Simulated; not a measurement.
**1,2-elimination**

Start structure (CH7BN2, closed shell), relaxed at PBE0-D4/def2-TZVP:

```csv
atom,x (Å),y (Å),z (Å)
B1,0.3236,-0.8609,0.6821
N2,-0.7974,-0.0392,0.4527
C3,-0.8944,1.0058,-0.5346
N4,1.5229,-0.7272,-0.0478
H5,1.6650,-0.0697,-0.7937
H6,0.2539,-1.7017,1.5349
H7,-1.6403,-0.2212,0.9656
H8,-1.0813,0.6224,-1.5460
H9,-1.7026,1.6972,-0.2881
H10,0.0274,1.5951,-0.5661
H11,2.3231,-1.3007,0.1410
```

The step: CH₇BN₂ ([CH3][NH][BH][NH2]) → CH₅N ([CH3][NH2]) + BNH₂ ([BH][NH]) (still joined by a long B–N bond); bonds formed: N2–H5; bonds broken: N4–H5; bonds weakened to dative contacts: B1–N2. Basis: def2-TZVPP and def2-QZVPP; cores frozen in the correlated methods. Extrapolation: Hartree–Fock as exp(−7.88 √X), correlation as X^−2.97. Energies below are by CCSD(T) at an estimated basis limit (MP2 extrapolated from triple and quadruple zeta, plus CCSD(T) − MP2 in triple zeta).

(1) What are the electronic barrier and the energy of the step, from the start structure to the end structure? (An estimate is asked for; the value comes from the calculation.)

No T1 diagnostic of these runs exceeds 0.015.

Results:

(1) By the calculation: Barrier 58.37 kcal/mol; step energy 43.17 kcal/mol (uphill); reverse barrier, their difference, 15.20 kcal/mol. Barrier and step energy count from the start structure, the reverse barrier from the end structure.

The saddle point: One imaginary mode of 1583i cm⁻¹.
```
 pair  start (Å)  saddle (Å)  end (Å)
N2–H5       2.76        1.27     1.02
B1–N2       1.41        1.57     1.62
N4–H5       1.00        1.36     2.26
```

Zero-point energy (harmonic, PBE0-D4): ZPE is 59.70 kcal/mol at the start and 56.66 kcal/mol at the saddle, so the barrier goes from 58.37 to 55.33 kcal/mol.

Labels in which every atom is bracketed show which atoms are joined, not bond orders.

For scale, one of the runs: CCSD(T)/def2-TZVPP, 222 basis functions, launched by `dft run in.yaml --threads 4 --pin off --events-out ev --progress --plain --max-ram 9574MiB`. Time: 58 s of wall clock on 4 CPU threads of an Arm Neoverse V1; the host was shared. Peak host memory: 3.7 GiB.
